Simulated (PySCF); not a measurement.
## Computed vibrations of [La(C6H6)(CH3)2]+

[La(C6H6)(CH3)2]+ (singlet). PySCF 2.14.0, RKS BP86, La lcecp-1-SVP with ECP46, C def2-SVP, H def2-SVP; non-relativistic Hamiltonian with scalar-relativistic core potentials where named; density fitting; no spin-orbit coupling. Central differences of gradients.

```xyz
21

La    0.0000    0.0000   -0.7400
C     1.2260    0.7059    2.1712
C     0.0000    1.4120    2.1610
C    -1.2260    0.7059    2.1712
C    -1.2260   -0.7059    2.1712
C     0.0000   -1.4120    2.1610
C     1.2260   -0.7059    2.1712
H     2.1799    1.2564    2.1977
H     0.0000    2.5140    2.1904
H    -2.1799    1.2564    2.1977
H    -2.1799   -1.2564    2.1977
H     0.0000   -2.5140    2.1904
H     2.1799   -1.2564    2.1977
C     1.9787    0.0000   -2.1577
H     1.9602    0.8895   -2.8365
H     2.9749    0.0000   -1.6579
H     1.9602   -0.8895   -2.8365
C    -1.9787    0.0000   -2.1577
H    -1.9602   -0.8895   -2.8365
H    -2.9749    0.0000   -1.6579
H    -1.9602    0.8895   -2.8365
```

Run from Python with OMP_NUM_THREADS=4. Where DIIS fails, smearing, a level shift and second-order steps follow.
It took 7.7 min on 4 threads of Arm Neoverse V2, with other jobs on the host.

(1) What are the harmonic wavenumbers and infrared intensities?

(2) Is this a minimum?

Answers

(1) Modes are labelled in C2v; negative numbers are unstable modes, those under 60 cm⁻¹ near the noise; a finer grid moves soft modes by up to 10 cm⁻¹.
```
cm⁻¹  km/mol  symmetry
 -88       –        b1
 -76       –        a2
 -61       –        b2
 -53       –        b1
  28     0.0        a2
  88     0.6        b2
  92     0.3        a1
  96     0.0        b1
 132     7.8        a1
 254    32.2        b1
 273     0.0        a2
 319     0.7        b2
 386     0.0        a2
 392     0.5        a1
 414    44.7        a1
 432   100.8        b2
 433    36.3        a1
 594     0.0        a2
 594     0.2        a1
 682     0.0        b1
 715   113.3        a1
 874     0.0        b2
 880     0.5        b1
 979     3.2        a1
 981     0.0        b1
 986     0.5        a1
 986     0.0        a2
1006     0.2        b1
1021     4.5        b1
1025     2.8        b2
1105     7.1        b2
1110     3.6        a1
1141     0.0        b2
1155     0.0        a2
1157     0.0        a1
1319     0.0        a2
1336     9.3        b2
1341     0.0        a2
1343    11.2        a1
1344    17.3        b1
1348     0.2        b2
1449    17.4        b1
1452    21.0        b2
1572     0.0        a2
1580     0.1        a1
2893     3.3        b2
2894     0.0        a1
2972     0.0        a2
2973    13.8        b1
3010     3.4        b2
3010     3.9        a1
3110     0.0        b1
3114     0.1        a1
3120     0.0        a2
3126     3.6        b1
3130     4.9        b2
3133     0.8        a1
```

(2) No: 4 unstable; the lowest moves the atoms so:
```
La   0.00  0.03  0.00
C    0.00  0.00  0.01
C    0.00  0.00  0.03
C    0.00  0.00  0.01
C    0.00  0.00 -0.01
C    0.00  0.00 -0.03
C    0.00  0.00 -0.01
H    0.00 -0.01  0.02
H    0.00  0.00  0.05
H    0.00 -0.01  0.02
H    0.00 -0.01 -0.02
H    0.00  0.00 -0.05
H    0.00 -0.01 -0.02
C    0.00 -0.11  0.00
H    0.18  0.12  0.29
H    0.00 -0.47  0.00
H   -0.18  0.12 -0.29
C    0.00 -0.11  0.00
H    0.18  0.12 -0.29
H    0.00 -0.47  0.00
H   -0.18  0.12  0.29
```
